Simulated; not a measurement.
B4+, 1 electrons, occupied as 1s1.

Calculated with a radial shooting solver on a logarithmic mesh with Libxc functionals: non-relativistic Kohn-Sham, r2SCAN, spin-polarised, spherical densities, point nucleus; open shells are filled with parallel spins first; meta-GGA in the generalised Kohn-Sham scheme.

Energy parts (eV):
part                    energy
total                 -340.147
kinetic                340.147
electron-nucleus      -680.284
Hartree                 42.464
exchange-correlation   -42.472

Orbitals (lengths in bohr, moments of r in powers of bohr; <r^-3> diverges for s and p1/2; r(90%) holds 90 % of the orbital's charge):
[
 {"orbital": "1s up", "occ.": "1", "eigenvalue (eV)": "-312.0490", "r(90%)": "0.534", "<r^-3>": "-"}
]

The highest occupied level is 1s up at -312.05 eV. Summed over all electrons, <r^2> = 0.1207 bohr^2, which gives a Langevin (diamagnetic) susceptibility term of -0.0956 x 10^-6 cm^3/mol. The electron density at the nucleus is 39.97 e/bohr^3.

Timing: the calculation behind this needed 0.06 s of wall time on one thread (processor not recorded).
